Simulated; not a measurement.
One change: `CC(C)COC(C)(C)C` becomes `CC(C)(C)[O][In]([F])[Cl]`.

PBE0-D4/def2-TZVP geometries, multiplicity 1. Each molecule was computed in one conformer, which needn't be the lowest.

Elements past krypton have def2 core potentials.

```csv
property,`CC(C)COC(C)(C)C`
HOMO–LUMO gap (PBE/def2-TZVPP) / eV,5.89
LUMO energy (PBE0/def2-TZVPP) / eV,1.04
size of the dipole moment (PBE/def2-TZVPP) / D,0.95
HOMO energy (PBE/def2-TZVPP) / eV,-5.63
HOMO–LUMO gap (PBE0/def2-TZVPP) / eV,8.23
HOMO energy (ωB97M-V/def2-TZVPP) / eV,-9.61
```

(1) What does the change do to each property? (Best estimate.)

Results:

(1) The calculation gave: 
```
                                      property  `CC(C)(C)[O][In]([F])[Cl]`  shift
           HOMO–LUMO gap (PBE/def2-TZVPP) / eV                        3.44  -2.45
            LUMO energy (PBE0/def2-TZVPP) / eV                       -2.43  -3.47
size of the dipole moment (PBE/def2-TZVPP) / D                        3.38   2.43
             HOMO energy (PBE/def2-TZVPP) / eV                       -6.76  -1.13
          HOMO–LUMO gap (PBE0/def2-TZVPP) / eV                        5.83  -2.40
         HOMO energy (ωB97M-V/def2-TZVPP) / eV                      -10.65  -1.04
```

With PBE0 the HOMO falls by 1.09 eV and the LUMO falls by 3.47 eV, so the gap narrows by about 2.38 eV. PBE moves the HOMO by -1.13 eV and ωB97M-V by -1.04 eV. Dipoles are sizes alone; their direction can turn.

Positive LUMOs are unbound, so they and the gaps depend on the basis.

Wall times of runs on species here (17 to 27 atoms): B97M-V/def2-TZVPP single point (2 runs), 3.3 to 4.1 s each; PBE0-D4/def2-TZVPP single point (2 runs), 2.6 to 8.5 s each; wB97M-V/def2-TZVPP single point (2 runs), 7 to 9 s each; PBE0-D4/def2-TZVP relaxation (2 runs), 27 to 55 s each. They ran on one NVIDIA H100 GPU, with 2 to 4 threads of AMD EPYC 7R13 (where recorded). Some hosts and some GPUs were shared with other jobs. The program was a development build.
